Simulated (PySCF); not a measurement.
Orbital gap (eV) of eight silicon and germanium compounds: PBE beside M06-2X, computed with PySCF for isolated molecules in the bases named; differences from unrounded values. The eight are the first of their class met in an unordered collection, after screening for sound electronic states; none was chosen by its value. Each molecule has one DFT geometry for both levels.

| molecule | basis | M06-2X | PBE | difference |
|---|---|---|---|---|
| Si(H)(F)(Br)(vinyl) (C₂H₄BrFSi), SMILES C=C[SiH](Br)F | def2-TZVP | 9.28 | 4.99 | -4.28 |
| C₂H₉FOSi₂, SMILES F[Si@H]([SiH2]C)OC | def2-TZVP | 9.74 | 5.80 | -3.94 |
| CH7ClOSi3, SMILES Cl[Si@@H]1OC[SiH2][SiH2]1 | def2-TZVP | 8.51 | 4.75 | -3.75 |
| C₂H₃F₃Si, SMILES C=C[Si](F)(F)F | def2-TZVP | 9.76 | 5.40 | -4.36 |
| BGeH₅O₂S, SMILES [GeH3][S]B(O)O | def2-TZVP | 9.23 | 5.06 | -4.18 |
| C2H8F2Si2, SMILES [SiH3]C([SiH3])C(F)F | def2-TZVP | 10.94 | 7.08 | -3.86 |
| C₃H₉FOSi, SMILES CC(C)(F)[SiH2]O | def2-TZVP | 10.29 | 5.96 | -4.34 |
| C₂H₈FNSi, SMILES F[SiH2][C@H](N)C | def2-TZVP | 9.50 | 4.99 | -4.51 |

PBE lies below M06-2X in 8 and above it in 0 of the eight; the mean signed difference is -4.15 and the largest -4.51 eV.
